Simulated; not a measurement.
Reactions of C$_{4}$H$_{9}$I, SMILES `CC(C)(C)I`.

Isolated molecules relaxed with PBE0-D4/def2-TZVP; ΔE leaves out vibrations. CCSD(T)/CBS is the MP2 limit (def2-TZVPP, def2-QZVPP) plus CCSD(T) − MP2 in def2-TZVPP, frozen cores. def2 core potentials past Kr. For I, Sn outer-core shells are correlated without core-valence functions, which leaves a few kJ/mol of doubt a bond. Each species was taken in one conformer, which may not be the lowest.

Problem. Order these by ΔE at CCSD(T)/CBS, lowest first. (Best estimate.)
A. `CC(C)(C)I` + `CC(C)(C)O[Si]O` → `CC(C)(C)O[Si]OC(C)(C)C` + HI
B. `CC(C)(C)I` + `N[SiH2][AlH2]` → `CN[SiH2][AlH2]` + `CC(C)I`
C. `CC(C)(C)I` + `[CH3][SnH2][AlH2]` → `[CH3][SnH]([CH3])[AlH2]` + `CC(C)I`
D. `CC(C)(C)I` + `CCCCO` → `CCCCOC(C)(C)C` + HI
E. `CC(C)(C)I` + `OB(F)O[SiH3]` → `COB(F)O[SiH3]` + `CC(C)I`

Solution. C (-15.5 kJ/mol), D (+29.8 kJ/mol), A (+40.2 kJ/mol), B (+57.4 kJ/mol), E (+66.2 kJ/mol).

Largest T1 diagnostic: 0.013, for `CC(C)(C)O[Si]O`.

Wall-clock times of runs on species here: PBE0-D4/def2-TZVP vibrational analysis (8 runs), 3.6 s to 4.2 min each. They ran on 2 to 4 threads of various AMD EPYC and Arm Neoverse processors (where recorded), plus one NVIDIA H100 GPU for one of the runs. Some shared hosts and GPUs; development build.
